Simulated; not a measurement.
All-electron atom: Rh XLIV in 1s1.75 2p0.25 (fractional occupations, a model configuration).

Calculated with a radial shooting solver on a logarithmic mesh with Libxc functionals: Dirac Kohn-Sham, LDA (Slater exchange, Perdew-Wang correlation), spin-unpolarised, spherical densities, point nucleus; open shells are shared between the two j in proportion to 2j + 1.

Energy parts (hartree):
total: -1859.02193
kinetic: 1965.74601
electron-nucleus: -3852.32245
Hartree: 49.58424
exchange-correlation: -22.02973

Orbitals (lengths in bohr, moments of r in powers of bohr; <r^-3> diverges for s and p1/2):
orbital       occ.  eigenvalue (hartree)      <r>  <1/r>      <r^4>  <r^-3>
1s1/2         1.75             -1003.887  0.03238  47.30  5.140e-06       -
2p1/2    0.0833333             -244.0755   0.1090  11.73  0.0003976       -
2p3/2     0.166667             -237.3969   0.1132  11.09  0.0004470    3728

The highest occupied level is 2p3/2 at -6459.9 eV. The density falls to 0.001 e/bohr^3 at r = 0.38 bohr. Summed over all electrons, <r^2> = 0.006243 bohr^2, which gives a Langevin (diamagnetic) susceptibility term of -0.00494 x 10^-6 cm^3/mol.

Cost: the run behind this took 0.02 s of wall time on one thread (processor not recorded).
